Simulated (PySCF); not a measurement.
Several orderings of computed values.

All species are isolated and taken at one optimised geometry, non-relativistic unless stated; the electronic structure was computed with PySCF and density fitting.

Dipoles, sizes and rotational constants follow the conformer. The torsions of the flexible species, by atom-mapped SMILES:
- `[CH2:1]=[C:2]1[CH2:3][C:4]([F:5])=[C:6]([S:7][SiH3:8])[CH2:9]1`: C4–C6–S7–Si8 0°
- `[Cl:1][CH2:2][C@@H:3]1[CH2:4][C@@:5]1([Cl:6])[CH:7]([Cl:8])[Cl:9]`: Cl1–C2–C3–C4 155°, C4–C5–C7–Cl8 27°
- `[CH3:1][CH2:2][n:3]1[cH:4][n:5][n:6][c:7]1[C:8]([CH3:9])=[O:10]`: C1–C2–N3–C4 95°, N6–C7–C8–C9 3°
- `[CH2:1]=[CH:2][P:3]([CH2:4][CH3:5])[CH2:6][CH2:7][CH3:8]`: C1–C2–P3–C4 129°, C2–P3–C4–C5 177°, C2–P3–C6–C7 72°, P3–C6–C7–C8 180°
- `[CH:1]#[C:2][C@@H:3]([CH3:4])[C@@H:5]1[S:6][CH2:7][Si@H:8]1[F:9]`: C2–C3–C5–S6 169°
- `[CH3:1][CH2:2][P@H+:3]1[CH2:4][C@@H:5]([CH:6]([CH3:7])[CH3:8])[CH2:9]1`: C1–C2–P3–C4 -171°, C4–C5–C6–C7 174°

The conformers of `C=P1(C)CCCCC1` aren't listed.

Problem. Rank by HOMO energy, highest first (PBE0/pcSseg-1 at GFN2-xTB geometries).
A. `C=C1CC(F)=C(S[SiH3])C1`
B. `ClC[C@@H]1C[C@@]1(Cl)C(Cl)Cl`
C. `C[C@@H]1O[C@H]1C`
D. `CCn1cnnc1C(C)=O`

Solution. A (-6.25 eV), D (-7.53 eV), C (-7.64 eV), B (-8.27 eV).

Problem. By how much do the two ends of that ranking differ?

Solution. By 2.02 eV, between `C=C1CC(F)=C(S[SiH3])C1` and `ClC[C@@H]1C[C@@]1(Cl)C(Cl)Cl`.

Problem. Rank by smallest rotational constant, lowest first (GFN2-xTB).
A. `[C@@H]1([C@H](C)C#C)SC[Si@H]1F`
B. `CCn1cnnc1C(C)=O`
C. `C[C@@H]1O[C@H]1C`
D. `C=CP(CC)CCC`
E. `CC[P@H+]1C[C@@H](C(C)C)C1`

Solution. E (0.572 GHz), A (0.651 GHz), D (0.757 GHz), B (0.845 GHz), C (3.102 GHz).

Problem. Give the two extremes of that set in cm⁻¹.

Solution. `CC[P@H+]1C[C@@H](C(C)C)C1`: 0.0191 cm⁻¹; `C[C@@H]1O[C@H]1C`: 0.1035 cm⁻¹.

Problem. Rank by dipole moment, highest first (PBE0/pcSseg-1 at GFN2-xTB geometries).
A. `C=CP(CC)CCC`
B. `C#Cc1cccc2cnnn12`
C. `C[C@@H]1O[C@H]1C`
D. `ClC[C@@H]1C[C@@]1(Cl)C(Cl)Cl`
E. `F[Si@@H]1CS[C@H]1[C@@H](C#C)C`

Solution. B (4.61 D), D (3.44 D), C (1.98 D), E (1.36 D), A (1.12 D).

Problem. Rank by HOMO–LUMO gap, highest first (PBE0/pcSseg-1 at GFN2-xTB geometries).
A. `C=P1(C)CCCCC1`
B. `C#C[C@@H](C)[C@@H]1SC[Si@H]1F`
C. `C[C@@H]1O[C@H]1C`
D. `CCn1cnnc1C(C)=O`

Solution. C (9.43 eV), B (6.41 eV), A (6.17 eV), D (5.77 eV).

Run times: 9 timed runs behind this (PBE0/pcSseg-1 NMR shielding; inputs of 13 to 27 atoms) needed 18 to 83 s of wall time each (median 44 s), on one thread of various Arm Neoverse and Intel Xeon processors (where recorded). Some hosts were shared, so the times are rough.
